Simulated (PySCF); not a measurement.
Assignment exercise: C$_{3}$H$_{3}$FO$_{3}$

Geometry (Å), atoms numbered from 1 in this order:
```xyz
10

O     2.654   -0.435    0.147
C     1.498   -0.224    0.056
O     0.920    0.984    0.089
C    -0.477    0.875   -0.077
C    -0.716   -0.648   -0.070
F    -1.315   -1.020    1.103
O     0.551   -1.192   -0.135
H    -0.771    1.343   -1.020
H    -0.986    1.357    0.761
H    -1.348   -1.035   -0.876
```

Gas phase, relativity neglected, one conformer. J couplings at B3LYP/pcJ-1 (spin–dipole term only in couplings to heteroatoms); GIAO PBE0/pcSseg-1 shieldings; coordinates at the GFN2-xTB level; PySCF 2.14.

Shifts are taken against calculated references (same method and geometry level): 13C and 1H vs TMS.

(1) Assign these signals to the numbered atoms. 13C{1H} NMR (computed): δ 157.3 (C, d, J = 2.7 Hz), 110.1 (CH, d, J = 289.4 Hz), 74.1 (CH2, d, J = 29.4 Hz).

(2) Assign these signals to the numbered atoms. 1H NMR (300 MHz, computed): δ 6.35 (m, 1H), 4.63 (m, 1H), 4.53 (m, 1H).

Results:

(1) 
157.3 → C2, carbonate carbon: it is a carbonyl in resonance with an O or N lone pair, the region of acids, esters and amides
110.1 → C5, sp3 CH bonded to F and O: 2 electronegative neighbours deshield it
74.1 → C4, sp3 CH2 bonded to O: the inductive effect lowers its shielding

(2) 
```tsv
δ (ppm)	atoms	environment	reason
6.35	H10	hydrogen on an sp3 CH bonded to F and O	its carbon carries F and O, an electronegative neighbour
4.63	H9	hydrogen on an sp3 CH2 bonded to O	its carbon carries O, an electronegative neighbour
4.53	H8	hydrogen on an sp3 CH2 bonded to O	–
```

H9 and H8 lie closer than the usual error of such a calculation, so a measured spectrum could show them in the other order.

Common functionals overestimate the size of one-bond C–F couplings by tens of Hz; these are unscaled. Splittings below 1 Hz are ignored in the labels, and close J values are merged. Unscaled 3J(H,H) at this level run about 10 % above measured values. Shifts are as computed. Against solution values, carbons near 30 ppm lie about +3 ppm off and those near 130 ppm about +5 ppm. Of 1211 compounds with measured shifts, 218 miss one by over three times the rms of a fit or turn the order of signals round; such compounds aren't used in these exercises. 3J across rotatable bonds or in flexible rings reflects this conformer alone.

Wall time of the runs with 10 atoms in the input: PBE0/pcSseg-1 NMR shielding, 16 s; B3LYP/pcJ-1 indirect spin-spin coupling, 28 s. They ran on one thread (processor not recorded). Each time covers all that its run computed.
